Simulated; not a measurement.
Values are calculated unless marked as measured or tabulated.
Mo V, configuration [Ar] 3d10 4s2 4p5.75 4d2 4f0.25 (fractional occupations, a model configuration).

Level of theory: scalar-relativistic Kohn-Sham, PBE, spin-polarised, spherical densities, finite nucleus; open shells are filled with parallel spins first (spin-orbit coupling, left out, can overturn this in heavy ions); Fermi nuclear charge, rms radius 4.4091 fm (a radial shooting solver on a logarithmic mesh with Libxc functionals).

Energy parts (hartree):
| part | energy |
|---|---|
| total | -4044.74213 |
| kinetic | 4170.58696 |
| electron-nucleus | -9677.53676 |
| Hartree | 1584.13899 |
| exchange-correlation | -121.93132 |

Orbitals (lengths in bohr, moments of r in powers of bohr):
orbital  occ.  eigenvalue (hartree)      <r>   <1/r>
1s up       1             -730.3422  0.03517   43.55
1s down     1             -730.3410  0.03517   43.55
2s up       1             -104.7928   0.1537   9.804
2s down     1             -104.7807   0.1537   9.805
2p up       3             -93.88485   0.1340   9.532
2p down     3             -93.87499   0.1339   9.533
3s up       1             -19.39724   0.4287   3.367
3s down     1             -19.38960   0.4287   3.367
3p up       3             -15.82278   0.4304   3.203
3p down     3             -15.81412   0.4303   3.203
3d up       5             -10.01087   0.4148   2.971
3d down     5              -9.99824   0.4146   2.971
4s up       1              -4.19044    1.086   1.253
4s down     1              -4.11540    1.082   1.260
4p up       3              -3.20971    1.189   1.127
4p down  2.75              -3.12909    1.186   1.133
4d up       2              -1.78946    1.498  0.8730
4d down     0              -1.70544    1.503  0.8724
4f up    0.25              -0.71961    2.878  0.4209

The highest occupied level is 4f up at -19.582 eV. The configuration is held as typed, so some empty levels lie below it. Summed over all electrons, <r^2> = 23.47 bohr^2, which gives a Langevin (diamagnetic) susceptibility term of -18.6 x 10^-6 cm^3/mol. The electron density at the nucleus is 9.269e+04 e/bohr^3 (large components only). The density falls to 0.001 e/bohr^3 at r = 3.23 bohr.

Timing: the calculation behind this needed 0.18 s of wall time on one thread of Arm Neoverse V2. The host was shared with other jobs.
